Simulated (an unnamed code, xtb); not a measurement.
Molecule: methyltin triiodide, CH3I3Sn, charge 0, multiplicity 1. SMILES: [CH3][Sn]([I])([I])[I]

Atoms: C1, Sn2, I3, I4, I5, H6, H7, H8. Bonds: C1-Sn2, C1-H6, C1-H7, C1-H8, Sn2-I3, Sn2-I4, Sn2-I5.

Optimised bond lengths (Å) and angles (degrees) at several levels: GFN-FF with xtb; HF/def2-TZVP with the unnamed code; SVWN5/def2-TZVP with the unnamed code; PBE/def2-TZVP with the unnamed code; r2SCAN/def2-TZVP with the unnamed code; B3LYP-D3(BJ)/def2-TZVP with the unnamed code; wB97X-V/def2-TZVP with the unnamed code.

```csv
coordinate,GFN-FF,HF/def2-TZVP,SVWN5/def2-TZVP,PBE/def2-TZVP,r2SCAN/def2-TZVP,B3LYP-D3(BJ)/def2-TZVP,wB97X-V/def2-TZVP
C1-Sn2,2.134,2.133,2.114,2.157,2.137,2.149,2.118
C1-H6,1.086,1.081,1.098,1.096,1.089,1.087,1.091
Sn2-I3,2.806,2.689,2.661,2.710,2.686,2.701,2.658
Sn2-C1-H6,110.3,108.9,108.1,107.9,108.2,108.0,108.8
H6-C1-H7,108.6,110.0,110.8,111.0,110.7,110.9,110.1
```
